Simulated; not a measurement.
Results of a calculation; reference values are marked as such.
All-electron atom: Rn IV in [Hg] 6p2 7p1 (not the ground configuration).

Level of theory: scalar-relativistic Kohn-Sham, PBE, spin-polarised, spherical densities, finite nucleus; open shells are filled with parallel spins first (spin-orbit coupling, left out, can overturn this in heavy ions); Fermi nuclear charge, rms radius 5.6915 fm (a radial shooting solver on a logarithmic mesh with Libxc functionals).

Energy parts (hartree):
| part | energy |
|---|---|
| total | -23544.3717 |
| kinetic | 26978.7920 |
| electron-nucleus | -58943.1677 |
| Hartree | 8838.2371 |
| exchange-correlation | -418.2331 |

Orbitals (lengths in bohr, moments of r in powers of bohr; r(max) is where P^2 peaks):
| orbital | occ. | eigenvalue (hartree) | r(max) | <1/r> |
|---|---|---|---|---|
| 1s up | 1 | -3623.089 | 0.009128 | 109.2 |
| 1s down | 1 | -3623.087 | 0.009128 | 109.2 |
| 2s up | 1 | -660.9405 | 0.05343 | 25.70 |
| 2s down | 1 | -660.9395 | 0.05343 | 25.70 |
| 2p up | 3 | -560.9083 | 0.04490 | 22.18 |
| 2p down | 3 | -560.9065 | 0.04490 | 22.18 |
| 3s up | 1 | -163.1304 | 0.1508 | 9.515 |
| 3s down | 1 | -163.1289 | 0.1508 | 9.515 |
| 3p up | 3 | -134.8285 | 0.1519 | 8.506 |
| 3p down | 3 | -134.8269 | 0.1519 | 8.506 |
| 3d up | 5 | -107.6461 | 0.1239 | 7.949 |
| 3d down | 5 | -107.6445 | 0.1239 | 7.949 |
| 4s up | 1 | -39.92255 | 0.3375 | 4.123 |
| 4s down | 1 | -39.92009 | 0.3375 | 4.123 |
| 4p up | 3 | -30.65111 | 0.3577 | 3.680 |
| 4p down | 3 | -30.64850 | 0.3577 | 3.680 |
| 4d up | 5 | -20.44500 | 0.3621 | 3.318 |
| 4d down | 5 | -20.44207 | 0.3621 | 3.318 |
| 4f up | 7 | -9.32166 | 0.3207 | 2.952 |
| 4f down | 7 | -9.31842 | 0.3207 | 2.952 |
| 5s up | 1 | -8.75264 | 0.7196 | 1.791 |
| 5s down | 1 | -8.74555 | 0.7198 | 1.791 |
| 5p up | 3 | -6.04382 | 0.8004 | 1.545 |
| 5p down | 3 | -6.03641 | 0.8006 | 1.545 |
| 5d up | 5 | -3.04006 | 0.9337 | 1.227 |
| 5d down | 5 | -3.02439 | 0.9328 | 1.234 |
| 6s up | 1 | -2.05941 | 1.611 | 0.7387 |
| 6s down | 1 | -1.99273 | 1.597 | 0.7459 |
| 6p up | 2 | -1.43835 | 1.912 | 0.6070 |
| 6p down | 0 | -1.36395 | 1.905 | 0.6068 |
| 7p up | 1 | -0.60248 | 4.275 | 0.2879 |

The highest occupied level is 7p up at -16.394 eV. The configuration is held as typed, so some empty levels lie below it. The spin density at the nucleus is -18.56 e/bohr^3 (1s -1.70, 2s 0.58, 3s 0.60, 4s 0.30, 5s 1.01, 6s -19.35).

Time and hardware: the run behind this needed 0.32 s on one thread (processor not recorded).
